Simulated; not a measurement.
Ligand exchange: Ge3SiH10 + C2H9NSi → Ge3Si2H12 + C2H7N

Gas-phase species: Ge3SiH10 `[GeH3][SiH2][GeH2][GeH3]`, singlet; C2H9NSi `CCN[SiH3]`, singlet; Ge3Si2H12 `[SiH3][GeH2][GeH2][SiH2][GeH3]`, singlet; C2H7N `CCN`, singlet. The partners trade H for SiH3: Ge–H and N–SiH3 bonds give way to Ge–SiH3 and N–H.

Shapes, held fixed at every level: PBE0-D4/def2-TZVP. Flexible molecules stand in one conformer, not always the lowest. Programs: an electronic-structure code. Electronic energies: no zero-point or thermal term.

(1) Estimate ΔE of this reaction.

## Answers

(1) The highest level, CCSD(T)/def2-TZVPP, gives ΔE = +19.5 kJ/mol; the levels span +6.1 to +40.9. The column of differences is taken from that level and isn't an error. No measured value is set beside it here. Relativity is left out for Ge. Outer-core shells of Ge are correlated, in sets that cover them unevenly.

```
                level                    kind  ΔE (kJ/mol)  less CCSD(T)/def2-TZVPP
        HF/def2-TZVPP            Hartree–Fock        +40.9                    +21.4
    PBE-D4/def2-TZVPP                     GGA         +6.1                    -13.4
 r2SCAN-D4/def2-TZVPP                meta-GGA        +17.1                     -2.4
r2SCAN0-D4/def2-TZVPP           global hybrid        +18.3                     -1.2
   wB97X-V/def2-TZVPP  range-separated hybrid        +21.6                     +2.1
       MP2/def2-TZVPP     perturbation theory        +23.3                     +3.8
      CCSD/def2-TZVPP   coupled cluster or CI        +22.4                     +2.9
   CCSD(T)/def2-TZVPP   coupled cluster or CI        +19.5                      0.0
```

Timing: 17 timed runs behind this (inputs of 10 to 17 atoms) took 1.2 s to 5 min of wall time each (median 3 s), on 2 to 4 threads of AMD EPYC (where recorded), plus one NVIDIA H100 GPU for 10 of the runs. Some hosts and some GPUs were shared, and the program was a development build.
